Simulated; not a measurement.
CH₃AlCl₂⁺, that is AlCl2Me with one electron fewer. Charge 1, multiplicity 2. Geometry PBE0-D4/def2-SVP; atoms count from 1.

```
atom   x (Å)   y (Å)   z (Å)
 Al1   0.993   0.597   0.133
 Cl2   1.625   0.280   2.043
 Cl3   1.362   1.497  -1.657
  C4  -0.902  -0.521  -0.116
  H5  -0.387  -1.461  -0.374
  H6  -1.383   0.036  -0.930
  H7  -1.307  -0.427   0.901
```

**Question.** Estimate the Mulliken populations from the PBE0/def2-TZVP orbitals of the program.

**Answer.** 
```csv
atom,charge (e),spin (α − β)
Al1,0.61,0.15
Cl2,0.01,0.09
Cl3,0.02,0.09
C4,-0.34,0.70
H5,0.23,-0.01
H6,0.23,-0.01
H7,0.23,-0.01
```
Mulliken values depend strongly on the basis.

**Question.** Where does the spin sit?

**Answer.** Summed by element: Al 0.15, Cl 0.18, C 0.70, H -0.03, of 1 unpaired in all. Largest on single atoms: C4 0.70, Al1 0.15, Cl3 0.09.

**Question.** And the Mayer bond orders between heavy atoms (over 0.3)?

**Answer.** Al1–Cl2 1.47 (2.04 Å); Al1–Cl3 1.47 (2.04 Å); Al1–C4 0.56 (2.21 Å).
